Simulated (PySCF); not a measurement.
Heteroatom series: benzo-fused heterole. All species are isolated molecules in the gas phase. Strings in code marks are SMILES.

Method: PBE0-D3(BJ)/def2-TZVP // PBE0-D3(BJ)/def2-SVP (PySCF). All candidates: neutral, multiplicity 1. Delta-SCF ions had no search for a lower state. 

The vertical ionisation energy (Delta-SCF) comes out as 7.87 eV, the HOMO–LUMO gap is 5.48 eV and the HOMO is -6.25 eV.

### Question
Name which member has these values.
A. `CB1C=Cc2ccccc21`
B. `CC1(C)C=Cc2ccccc21`
C. `C1=Cc2ccccc2[SiH2]1`
D. `O=S1(=O)C=Cc2ccccc21`

### Answer
B, `CC1(C)C=Cc2ccccc21`. The others give `C1=Cc2ccccc2[SiH2]1`: 8.25 eV, 5.16 eV, -6.62 eV; `CB1C=Cc2ccccc21`: 8.04 eV, 4.04 eV, -6.38 eV; `O=S1(=O)C=Cc2ccccc21`: 9.02 eV, 5.12 eV, -7.36 eV
